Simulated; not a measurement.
Species: Pu61+. Configuration: [Ar] 3d10 4s2 4p3.

Method: Dirac Kohn-Sham, PBE, spin-unpolarised, spherical densities, point nucleus; open shells fill j = l - 1/2 first; computed with a radial shooting solver on a logarithmic mesh with Libxc functionals.

Energy parts (Ry):
total: -53141.0921
kinetic: 67469.5333
electron-nucleus: -128708.1340
Hartree: 8800.0035
exchange-correlation: -702.4949

Orbitals (lengths in bohr, moments of r in powers of bohr):
orbital  occ.  eigenvalue (Ry)      <r>
1s1/2       2        -9246.605  0.01320
2s1/2       2        -1958.691  0.05453
2p1/2       2        -1899.920  0.04404
2p3/2       4        -1585.389  0.05451
3s1/2       2        -685.6580   0.1401
3p1/2       2        -659.9603   0.1313
3p3/2       4        -584.1581   0.1489
3d3/2       4        -545.5876   0.1279
3d5/2       6        -530.1544   0.1330
4s1/2       2        -334.1602   0.2785
4p1/2       2        -322.8032   0.2730
4p3/2       1        -296.5669   0.2980

The highest occupied level is 4p3/2 at -4035.0 eV. The density falls to 0.001 e/bohr^3 at r = 0.74 bohr. For comparison, the ionisation energy in NIST's Atomic Spectra Database is 4068 eV (theoretical). In exact Kohn-Sham theory the highest level is minus the ionisation energy; the functional's error, spin-orbit coupling or QED terms that a run lacks, the filling of open shells and the uncertainty of a tabulated value can all part the two.

Beside tabulated values, note that spin-unpolarised runs miss the spin-polarisation part of the exchange energy of open shells.

Run time: the calculation behind this took 0.11 s (wall time) on one thread (processor not recorded).
